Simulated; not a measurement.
`[CH3][In]([F])[Cl]` + H₂Te → `[CH3][In]([F])[TeH]` + HCl at 700 K and 1 bar (ligand exchange at the In–Cl bond).

Calculated with an electronic-structure code (gas phase, PBE0-D4/def2-TZVP geometries, no zero-point term in ΔE). CBS: MP2 limit from def2 TZ/QZ plus the TZ coupled-cluster correction, frozen cores. This one scheme is used for every species. def2 core potentials past Kr. For In, Te outer-core shells are correlated without core-valence functions, which leaves a few kJ/mol of doubt a bond.

| species | CCSD(T)/CBS energy (Eh) | H − E (kJ/mol) | S (J/(mol·K)) |
| --- | --- | --- | --- |
| `[CH3][In]([F])[Cl]` | -789.33016 | 163.8 | 455.6 |
| H₂Te | -268.91024 | 57.2 | 261.6 |
| `[CH3][In]([F])[TeH]` | -597.86453 | 188.7 | 501.0 |
| HCl | -460.38127 | 38.4 | 211.8 |

H − E and S are ideal-gas, rigid-rotor, harmonic terms from PBE0-D4/def2-TZVP, for one conformer and one mirror image of each species. 1 Eh = 2625.50 kJ/mol, R = 8.31446 J/(mol·K).

Question: By hand: ΔE, ΔH, ΔS and ΔG.

Answer: ΔE = (-597.86453) + (-460.38127) − (-789.33016) − (-268.91024) = -0.00540 Eh = -14.2 kJ/mol. Δ(H − E) = 188.7 + 38.4 − 163.8 − 57.2 = 6.1, so ΔH = -8.1 kJ/mol. ΔS = 501.0 + 211.8 − 455.6 − 261.6 = -4.4 J/(mol·K). ΔG = -8.1 − 700 × (-4.4)/1000 = -5.0 kJ/mol.

Question: By hand: the equilibrium constant, and the temperature at which ΔG would vanish if ΔH and ΔS stayed fixed.

Answer: log₁₀ K = −ΔG/(RT ln 10) = 0.4. ΔG = 0 at ΔH/ΔS = 1841 K, though so small a ΔH makes that figure unsure.

TΔS isn't small against ΔH here. The sign of ΔG lies within the doubt. A doubt of 5 kJ/mol in ΔE shifts log₁₀ K by 0.4 here. Other conformers and mirror images would add mixing entropy, several J/(mol·K) or more a flexible species. Modes under 60 cm⁻¹, often nearly free rotors, make the harmonic entropy too high. These are equilibria of isolated gas molecules and say nothing of rates. Largest T1 diagnostic: 0.014 (customary marks: 0.02 for closed shells, 0.045 for open ones).

Wall-clock times of runs on species here (2 to 8 atoms): PBE0-D4/def2-TZVP relaxation (4 runs), 0.65 to 29 s each; PBE0-D4/def2-TZVP vibrational analysis (4 runs), 1.5 s to 1.9 min each. They ran on 2 to 4 threads (processor not recorded). The program was a development build.
